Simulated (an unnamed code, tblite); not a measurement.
Forces on `Cc1csc(-c2sc(-c3sc(-c4sccc4C)cc3C)cc2C)c1` at its r2SCAN-D4/def2-SVP geometry. Total charge 0; singlet.

The xTB rows come from tblite. Single mean-field runs in def2-TZVP are fitted with def2-universal-jkfit.

GFN2-xTB (tblite), largest force 0.64 eV/Å:

```xyz
42
positions Å, forces eV/Å
C     6.462    0.345    3.591    0.248    0.145   -0.020
C     5.131   -0.346    3.569   -0.403   -0.364    0.193
C     4.738   -1.316    4.469    0.369    0.407   -0.240
S     3.146   -1.896    4.159    0.055    0.119   -0.088
C     2.955   -0.830    2.782    0.271    0.264   -0.157
C     1.755   -0.795    1.983   -0.144   -0.253    0.265
S     1.735    0.228    0.566   -0.103   -0.031   -0.018
C     0.094   -0.219    0.164   -0.248   -0.200    0.148
C    -0.605    0.321   -0.971    0.335    0.163   -0.122
S    -2.302   -0.055   -1.156    0.014    0.038   -0.104
C    -2.431    0.866   -2.634    0.189    0.205   -0.202
C    -3.662    0.985   -3.374   -0.254   -0.240    0.285
S    -3.664    1.923   -4.852   -0.059   -0.043    0.039
C    -5.336    1.622   -5.121   -0.410   -0.313    0.314
C    -5.872    0.841   -4.126    0.179    0.164   -0.174
C    -4.936    0.466   -3.119    0.341    0.249   -0.248
C    -5.303   -0.383   -1.940   -0.097   -0.152    0.198
C    -1.198    1.430   -2.937   -0.143   -0.076    0.036
C    -0.163    1.137   -2.019   -0.335   -0.214    0.206
C     1.236    1.653   -2.176    0.243    0.100   -0.044
C    -0.382   -1.125    1.105    0.077    0.116   -0.104
C     0.534   -1.461    2.130    0.263    0.266   -0.240
C     0.205   -2.424    3.230   -0.068   -0.173    0.193
C     4.111   -0.077    2.614   -0.247   -0.121   -0.007
H     7.013    0.177    2.650   -0.280    0.008    0.306
H     7.088   -0.016    4.419   -0.294    0.065   -0.264
H     6.341    1.435    3.705   -0.057   -0.408   -0.043
H     5.307   -1.719    5.308   -0.350    0.214   -0.486
H    -5.831    2.040   -5.997    0.303   -0.238    0.506
H    -6.921    0.534   -4.106    0.545    0.154   -0.006
H    -4.723   -1.321   -1.912   -0.139    0.392   -0.096
H    -6.369   -0.648   -1.976    0.361    0.132   -0.057
H    -5.117    0.137   -0.985   -0.003   -0.108   -0.412
H    -1.042    2.052   -3.823   -0.110   -0.320    0.439
H     1.513    2.340   -1.359   -0.201   -0.288   -0.239
H     1.976    0.836   -2.173   -0.348    0.226    0.033
H     1.339    2.200   -3.124   -0.116   -0.206    0.310
H    -1.388   -1.549    1.052    0.498    0.243    0.005
H     0.323   -1.965    4.226    0.004   -0.079   -0.411
H    -0.834   -2.771    3.138    0.351    0.169   -0.031
H     0.861   -3.310    3.207   -0.174    0.380   -0.070
H     4.217    0.662    1.816   -0.060   -0.394    0.408
```

PBE-D4/def2-TZVP (unnamed code), largest force 0.20 eV/Å:

```
C 0.055 0.030 -0.004
C -0.104 -0.043 -0.020
C 0.008 -0.006 0.011
S 0.117 0.118 -0.060
C -0.017 -0.007 -0.011
C 0.004 0.010 -0.006
S -0.114 -0.128 0.096
C -0.024 0.000 -0.003
C -0.010 -0.012 0.006
S 0.147 0.102 -0.085
C 0.003 0.015 -0.017
C 0.005 0.015 -0.010
S -0.113 -0.101 0.098
C -0.032 0.019 -0.040
C 0.026 0.001 0.013
C 0.040 0.077 -0.113
C -0.018 -0.022 0.028
C -0.013 -0.046 0.054
C -0.133 -0.040 0.013
C 0.034 0.019 -0.008
C 0.065 0.024 0.001
C 0.027 0.090 -0.102
C -0.008 -0.026 0.024
C -0.008 -0.053 0.062
H -0.023 0.007 0.046
H -0.031 0.016 -0.038
H 0.010 -0.050 -0.002
H -0.067 0.046 -0.095
H 0.062 -0.050 0.105
H 0.088 0.024 -0.001
H -0.032 0.040 -0.002
H 0.048 0.011 0.000
H -0.014 -0.024 -0.044
H -0.004 -0.046 0.070
H -0.012 -0.027 -0.041
H -0.030 0.038 -0.006
H -0.007 -0.023 0.041
H 0.079 0.028 0.008
H -0.012 -0.021 -0.044
H 0.046 0.016 0.004
H -0.038 0.038 0.000
H -0.002 -0.059 0.071
```

PBE0-D4/def2-TZVP (unnamed code), largest force 0.84 eV/Å:

```
C 0.090 0.061 -0.020
C -0.294 -0.355 0.231
C -0.039 0.222 -0.284
S 0.433 0.548 -0.373
C 0.450 0.038 0.225
C -0.460 -0.027 -0.242
S -0.555 -0.513 0.354
C 0.152 -0.239 0.436
C -0.197 0.219 -0.434
S 0.557 0.450 -0.436
C 0.485 0.024 0.190
C -0.471 0.018 -0.223
S -0.519 -0.428 0.433
C 0.023 -0.166 0.278
C 0.220 0.209 -0.229
C 0.441 0.269 -0.237
C -0.027 -0.057 0.079
C -0.364 -0.212 0.150
C -0.320 -0.321 0.350
C 0.090 0.039 -0.008
C 0.218 0.283 -0.269
C 0.426 0.333 -0.186
C -0.015 -0.065 0.071
C -0.334 -0.273 0.126
H -0.158 0.032 0.252
H -0.185 0.086 -0.220
H 0.020 -0.297 -0.023
H -0.193 0.148 -0.298
H 0.166 -0.156 0.317
H 0.339 0.098 -0.008
H -0.161 0.254 -0.031
H 0.286 0.076 -0.001
H -0.058 -0.123 -0.271
H -0.040 -0.194 0.282
H -0.097 -0.178 -0.223
H -0.214 0.209 -0.015
H -0.040 -0.149 0.251
H 0.319 0.130 0.023
H -0.044 -0.106 -0.280
H 0.277 0.101 0.017
H -0.183 0.242 -0.017
H -0.025 -0.234 0.258
```

Wall-clock times with 42 atoms in the input: PBE-D4/def2-TZVP single point in the unnamed code, 5.5 s on one NVIDIA H100 GPU, with 2 threads; PBE0-D4/def2-TZVP single point in the unnamed code, 6.5 s on one NVIDIA H100 GPU, with 2 threads. They ran on 2 threads of AMD EPYC 7R13, plus one NVIDIA H100 GPU. The times give a sense of scale, and aren't a controlled comparison. The hosts and some GPUs were shared with other jobs. The unnamed code was a development build.
